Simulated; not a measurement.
All-electron atom: Ac4+ in [Hg] 6p5.

Method: Dirac Kohn-Sham, LDA (Slater exchange, VWN5 correlation), spin-unpolarised, spherical densities, point nucleus; open shells fill j = l - 1/2 first; computed with a radial shooting solver on a logarithmic mesh with Libxc functionals.

Energy parts (Ry):
total: -51539.9850
kinetic: 62148.5474
electron-nucleus: -131967.4874
Hartree: 19151.4054
exchange-correlation: -872.4503

Orbitals (lengths in bohr, moments of r in powers of bohr; r(max) is where P^2 peaks):
\begin{tabular}{lrrr}
orbital & occ. & eigenvalue (Ry) & r(max) \\ \hline
1s1/2 & 2 & -7853.066 & 0.008608 \\
2s1/2 & 2 & -1450.377 & 0.05103 \\
2p1/2 & 2 & -1397.233 & 0.03672 \\
2p3/2 & 4 & -1158.505 & 0.04528 \\
3s1/2 & 2 & -363.5040 & 0.1439 \\
3p1/2 & 2 & -339.3791 & 0.1334 \\
3p3/2 & 4 & -284.8741 & 0.1505 \\
3d3/2 & 4 & -246.1706 & 0.1160 \\
3d5/2 & 6 & -234.9232 & 0.1206 \\
4s1/2 & 2 & -92.17338 & 0.3209 \\
4p1/2 & 2 & -81.43297 & 0.3172 \\
4p3/2 & 4 & -67.45016 & 0.3510 \\
4d3/2 & 4 & -50.19689 & 0.3394 \\
4d5/2 & 6 & -47.60542 & 0.3492 \\
4f5/2 & 6 & -24.97135 & 0.2995 \\
4f7/2 & 8 & -24.31847 & 0.3039 \\
5s1/2 & 2 & -21.80107 & 0.6743 \\
5p1/2 & 2 & -17.74935 & 0.6968 \\
5p3/2 & 4 & -14.58601 & 0.7696 \\
5d3/2 & 4 & -8.68572 & 0.8435 \\
5d5/2 & 6 & -8.22705 & 0.8683 \\
6s1/2 & 2 & -5.44476 & 1.451 \\
6p1/2 & 2 & -4.27366 & 1.586 \\
6p3/2 & 3 & -3.71406 & 1.764 \\
\end{tabular}

The highest occupied level is 6p3/2 at -50.532 eV. For comparison, the ionisation energy in NIST's Atomic Spectra Database is 55 eV (theoretical). In exact Kohn-Sham theory the highest level is minus the ionisation energy, but local and semilocal functionals leave it too shallow, through self-interaction and a potential that decays too fast; potentials with the right tail come closer. The density falls to 0.001 e/bohr^3 at r = 3.52 bohr.

Beside tabulated values, note that spin-unpolarised runs miss the spin-polarisation part of the exchange energy of open shells.

Time and hardware: the run behind this took 0.17 s of wall time on one thread of Arm Neoverse V2. The host was shared with other jobs, which can slow a run.
